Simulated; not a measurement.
```yaml
crystal:
  periodic: [false, false, false]
  atoms:
    - {symbol: Hf, position_ang: [-0.025490, 0.006233, 0.296140]}
    - {symbol: C, position_ang: [-1.242484, -0.088116, 2.542273]}
    - {symbol: C, position_ang: [-0.561165, 1.164958, 2.545603]}
    - {symbol: C, position_ang: [0.838744, 0.901580, 2.587222]}
    - {symbol: C, position_ang: [1.024262, -0.514880, 2.616327]}
    - {symbol: C, position_ang: [-0.261513, -1.126584, 2.591251]}
    - {symbol: H, position_ang: [-2.330532, -0.236371, 2.520716]}
    - {symbol: H, position_ang: [-1.029439, 2.156836, 2.519825]}
    - {symbol: H, position_ang: [1.630658, 1.661383, 2.604717]}
    - {symbol: H, position_ang: [1.987795, -1.039302, 2.652455]}
    - {symbol: H, position_ang: [-0.468842, -2.203868, 2.612890]}
    - {symbol: N, position_ang: [1.892958, -0.009400, -0.499797]}
    - {symbol: C, position_ang: [2.047433, -0.545143, -1.846108]}
    - {symbol: C, position_ang: [3.173359, 0.404992, 0.035171]}
    - {symbol: H, position_ang: [2.456685, 0.220064, -2.552197]}
    - {symbol: H, position_ang: [1.073596, -0.889362, -2.250076]}
    - {symbol: H, position_ang: [2.751961, -1.414150, -1.872511]}
    - {symbol: H, position_ang: [3.075588, 0.820267, 1.055758]}
    - {symbol: H, position_ang: [3.902644, -0.443126, 0.081516]}
    - {symbol: H, position_ang: [3.650399, 1.194066, -0.598105]}
    - {symbol: N, position_ang: [-0.927816, 1.609710, -0.648066]}
    - {symbol: C, position_ang: [-2.280991, 2.008177, -0.318171]}
    - {symbol: C, position_ang: [-0.300918, 2.521591, -1.584477]}
    - {symbol: H, position_ang: [-2.329395, 3.022622, 0.154166]}
    - {symbol: H, position_ang: [-2.753975, 1.291429, 0.387479]}
    - {symbol: H, position_ang: [-2.936668, 2.044745, -1.223686]}
    - {symbol: H, position_ang: [0.725899, 2.185385, -1.830006]}
    - {symbol: H, position_ang: [-0.876257, 2.593627, -2.541022]}
    - {symbol: H, position_ang: [-0.228799, 3.562488, -1.178474]}
    - {symbol: N, position_ang: [-0.942547, -1.598677, -0.645323]}
    - {symbol: C, position_ang: [-0.462720, -2.940629, -0.383200]}
    - {symbol: C, position_ang: [-2.087356, -1.586021, -1.532011]}
    - {symbol: H, position_ang: [-1.222618, -3.583836, 0.130821]}
    - {symbol: H, position_ang: [0.445007, -2.924732, 0.259181]}
    - {symbol: H, position_ang: [-0.177605, -3.472061, -1.325859]}
    - {symbol: H, position_ang: [-2.412504, -0.546538, -1.735978]}
    - {symbol: H, position_ang: [-1.854388, -2.064441, -2.517280]}
    - {symbol: H, position_ang: [-2.962985, -2.142946, -1.111154]}
basis:
  gaussian: {orbitals: def2-SVP}
total_charge: 1
magnetization: {spin_polarized: true, initial_magnetization: 1}
hamiltonian: {xc: {name: B3LYP5}}
scf: {omitted_lower_state_checks: [starts]}
output: {forces: true}
```

```sh
$ dft run in.yaml --threads 2 --pin off --events-out ev --progress --plain --max-ram 22528MiB --backend cuda --devices 0, --max-vram 18GiB
```

Shortened log:

```
Functional definition: B3LYP5
  name "B3LYP5"
  cite "Stephens, Devlin, Chabalowski & Frisch, J. Phys. Chem. 98, 11623 (1994) doi:10.1021/j100096a001"
  cite "Becke, Phys. Rev. A 38, 3098 (1988) doi:10.1103/PhysRevA.38.3098"
  cite "Lee, Yang & Parr, Phys. Rev. B 37, 785 (1988) doi:10.1103/PhysRevB.37.785"
  cite "Vosko, Wilk & Nusair, Can. J. Phys. 58, 1200 (1980) doi:10.1139/p80-159"
  parameter a0 = 0.2
  parameter ax = 0.72
  parameter ac = 0.81
  exchange = (1 - a0 - ax)*slater_x + ax*b88_x + a0*exact_x
  correlation = (1 - ac)*vwn5_c + ac*lyp_c
these checks for a lower state are left out or cut short: starts
3560 factors; integrals over basis functions are off by at most 1.6e-3 eV
mean field evaluation 1: about -17496.1210 eV, gradient 8.3e1 eV
mean field evaluation 2: about -17431.4512 eV, gradient 1.4e2 eV
mean field evaluation 4: about -17527.7004 eV, gradient 2.5e1 eV
mean field evaluation 8: about -17530.6192 eV, gradient 7.5e-1 eV
mean field evaluation 16: about -17531.3014 eV, gradient 5.3e-2 eV
mean field evaluation 32: about -17531.3014 eV, gradient 4.0e-5 eV
mean field -17531.30140345 eV, -644.2634434340 hartree, gradient 1.4e-5 eV, S^2 0.770250; 0 other end points of the search recorded, 0 dependent functions left out
the calculation of the forces begins
reference -17531.30182347 eV, -644.2634588694 hartree; 61, 60 occupied and 282, 283 virtual orbitals, 3560 factors
Total energy: -17531.30182347 eV, -644.2634588694 hartree
Atom 0 at    -0.025490     0.006233     0.296140 Å, force     0.191695     0.817833     0.925450 eV/Å
Atom 1 at    -1.242484    -0.088116     2.542273 Å, force     0.045916    -0.186847    -0.050282 eV/Å
Atom 2 at    -0.561165     1.164958     2.545603 Å, force     0.031005     0.018187    -0.157448 eV/Å
Atom 3 at     0.838744     0.901580     2.587222 Å, force     0.088175    -0.140925    -0.067849 eV/Å
Atom 4 at     1.024262    -0.514880     2.616327 Å, force     0.200184     0.270461    -0.115779 eV/Å
Atom 5 at    -0.261513    -1.126584     2.591251 Å, force    -0.319981     0.014155    -0.071555 eV/Å
Atom 6 at    -2.330532    -0.236371     2.520716 Å, force     0.243496     0.035077     0.058717 eV/Å
Atom 7 at    -1.029439     2.156836     2.519825 Å, force     0.116096    -0.236299     0.085438 eV/Å
Atom 8 at     1.630658     1.661383     2.604717 Å, force    -0.198671    -0.179734     0.055520 eV/Å
Atom 9 at     1.987795    -1.039302     2.652455 Å, force    -0.236388     0.121181     0.064057 eV/Å
Atom 10 at    -0.468842    -2.203868     2.612890 Å, force     0.051717     0.256513     0.089365 eV/Å
Atom 11 at     1.892958    -0.009400    -0.499797 Å, force     0.475441    -0.502257    -0.021857 eV/Å
Atom 12 at     2.047433    -0.545143    -1.846108 Å, force    -0.089846     0.095566    -0.572564 eV/Å
Atom 13 at     3.173359     0.404992     0.035171 Å, force     0.493023     0.280490     0.338853 eV/Å
Atom 14 at     2.456685     0.220064    -2.552197 Å, force    -0.078274    -0.229979     0.249832 eV/Å
Atom 15 at     1.073596    -0.889362    -2.250076 Å, force     0.249333     0.049111     0.021274 eV/Å
Atom 16 at     2.751961    -1.414150    -1.872511 Å, force    -0.259833     0.255324     0.100181 eV/Å
Atom 17 at     3.075588     0.820267     1.055758 Å, force     0.040132    -0.125854    -0.289832 eV/Å
Atom 18 at     3.902644    -0.443126     0.081516 Å, force    -0.289117     0.226141    -0.062874 eV/Å
Atom 19 at     3.650399     1.194066    -0.598105 Å, force    -0.185106    -0.255410     0.121552 eV/Å
Atom 20 at    -0.927816     1.609710    -0.648066 Å, force    -0.175214     0.449420    -0.238346 eV/Å
Atom 21 at    -2.280991     2.008177    -0.318171 Å, force    -0.677423    -0.047612     0.022472 eV/Å
Atom 22 at    -0.300918     2.521591    -1.584477 Å, force     0.427762     0.366945    -0.235082 eV/Å
Atom 23 at    -2.329395     3.022622     0.154166 Å, force     0.116130    -0.333381    -0.163215 eV/Å
Atom 24 at    -2.753975     1.291429     0.387479 Å, force     0.106402     0.205847    -0.151367 eV/Å
Atom 25 at    -2.936668     2.044745    -1.223686 Å, force     0.253361     0.033421     0.234016 eV/Å
Atom 26 at     0.725899     2.185385    -1.830006 Å, force    -0.265313     0.119612     0.015898 eV/Å
Atom 27 at    -0.876257     2.593627    -2.541022 Å, force     0.135239    -0.081809     0.309370 eV/Å
Atom 28 at    -0.228799     3.562488    -1.178474 Å, force    -0.101045    -0.338145    -0.080083 eV/Å
Atom 29 at    -0.942547    -1.598677    -0.645323 Å, force    -0.481666    -1.100512    -0.502920 eV/Å
Atom 30 at    -0.462720    -2.940629    -0.383200 Å, force     0.518839    -0.579199     0.079882 eV/Å
Atom 31 at    -2.087356    -1.586021    -1.532011 Å, force    -0.615461     0.256780    -0.182428 eV/Å
Atom 32 at    -1.222618    -3.583836     0.130821 Å, force     0.148103     0.331811    -0.215743 eV/Å
Atom 33 at     0.445007    -2.924732     0.259181 Å, force    -0.266316    -0.011269    -0.172309 eV/Å
Atom 34 at    -0.177605    -3.472061    -1.325859 Å, force    -0.168136     0.219821     0.258543 eV/Å
Atom 35 at    -2.412504    -0.546538    -1.735978 Å, force     0.078011    -0.293551     0.024483 eV/Å
Atom 36 at    -1.854388    -2.064441    -2.517280 Å, force     0.029247     0.135022     0.370544 eV/Å
Atom 37 at    -2.962985    -2.142946    -1.111154 Å, force     0.368482     0.084065    -0.073914 eV/Å
Dipole moment:    -0.140877    -0.189080    -0.482708 e Å
Checks for a lower state left out: starts
```

It took 10 s on 2 threads of AMD EPYC 7R13 on a shared host and a share (18 GiB) of an NVIDIA H100 80GB HBM3, peak host memory 1.3 GiB.

In the def2 sets Hf takes a core potential; there is no spin–orbit coupling.

The dipole of an ion depends on the origin.
